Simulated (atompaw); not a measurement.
## Pseudopotential generation for Sb: PAW (atompaw), PBE, scalar-relativistic.

The input file (atompaw 4.2.0.5):

```
Sb 51
GGA-PBE scalarrelativistic loggrid 1500 logderivrange -3 5 201
5 5 4 0 0 0
5 0 1.75
5 1 3.25
0 0 0
c
c
c
c
v
c
c
c
v
c
c
1
2.60 2.20 2.50 2.25
y
2.6
n
y
3.25
n
custom polynom vanderbiltortho besselshape
2 0.5 ultrasoft
2.60
1.55
2.60
2.60
PWSCFOUT
UPFDX 0.0125d0 UPFXMIN -7.d0 UPFZMESH 51.d0
END
```

Command:

```bash
atompaw < Sb.input > Sb.log
```

The program printed (summary file):

```
Completed calculations for Sb (AE)

 Exchange-correlation type: GGA, Perdew-Burke-Ernzerhof

 Radial integration grid is logarithmic
 r0 =   1.7079462E-04 h =   8.7105254E-03   n =      1500 rmax =   8.0000000E+01

 Scalar relativistic calculation

 AEatom converged in  30 iterations
   nz     =  51.00
   delta  =       4.859800949576E-16

 All Electron Orbital energies:
  n  l      occupancy      energy
  1  0      2.0000000E+00 -2.2274633E+03
  2  0      2.0000000E+00 -3.3897692E+02
  3  0      2.0000000E+00 -6.6479931E+01
  4  0      2.0000000E+00 -1.0966629E+01
  5  0      1.7500000E+00 -9.5812133E-01
  2  1      6.0000000E+00 -3.0431118E+02
  3  1      6.0000000E+00 -5.5180835E+01
  4  1      6.0000000E+00 -7.5085729E+00
  5  1      3.2500000E+00 -3.6580162E-01
  3  2      1.0000000E+01 -3.7943209E+01
  4  2      1.0000000E+01 -2.4890077E+00

 Total energy
   Total                    :   -12962.75420284326538

 ---
 Completed calculations for Sb (SC)

 Exchange-correlation type: GGA, Perdew-Burke-Ernzerhof

 Radial integration grid is logarithmic
 r0 =   1.7079462E-04 h =   8.7105254E-03   n =      1500 rmax =   8.0000000E+01

 Scalar relativistic calculation

 SCatom converged in   6 iterations
   nz     =  51.00
   delta  =       6.345164920720E-17

 Valence Electron Orbital energies:
  n  l      occupancy      energy
   5  0      1.7500000E+00 -9.5812133E-01
   5  1      3.2500000E+00 -3.6580162E-01

 Total energy
   Total                    :   -12962.75420284312895
   Valence                  :     -347.21919579713767

 PAW parameters:
       lmax =            1
         rc =    2.6083734063984134
        irc =         1107
   rc_shape =    2.2104918411463004
    rc_vloc =    2.5190513641998242
    rc_core =    2.2690213437480566
   Vloc: Non norm-conserving form with l= 2;e=   5.0000E-01
   Projector type: polynomial pseudization + Vanderbilt ortho.
   Bessel compensation charge shape zeroed at   2.2105E+00

 Number of basis functions     4
 No.   n  nodes  l      Energy         Cp coeff         Occ
  1    5    4    0   -0.9581213E+00 -0.1253498E+01  0.1750000E+01
  2  999    5    0    0.2600000E+01 -0.4299105E+00  0.0000000E+00
  3    5    3    1   -0.3658016E+00 -0.6038754E+01  0.3250000E+01
  4  999    4    1    0.3250000E+01 -0.2193440E+01  0.0000000E+00

 Eigenvalues of overlap operator (in the basis of projectors):
    1        2.21874955E-01
    2        4.57870428E-01
    3        2.86390914E+00
    4        1.21562456E+01

 Orbital leakage outside PAW augmentation regions
   orb  is_core?  %out_of_sphere
   1 0    T           0.00
   2 0    T           0.00
   3 0    T           0.00
   4 0    T           0.00
   5 0    F          27.20
   2 1    T           0.00
   3 1    T           0.00
   4 1    T           0.01
   5 1    F          54.20
   3 2    T           0.00
   4 2    T           0.46

 Summary of PAW energies
   Total valence energy     :   -347.21920148596541
   Smooth energy            :     18.88602294017560
   One center               :   -366.10522442614104
   Smooth kinetic           :      3.52539798193893
   Vloc energy              :      7.60439131529250
   Smooth exch-corr         :     -4.85925360527357
   One-center xc            :   -335.31440730498019
```

The run took about 8.3 s on one core of a shared server CPU.
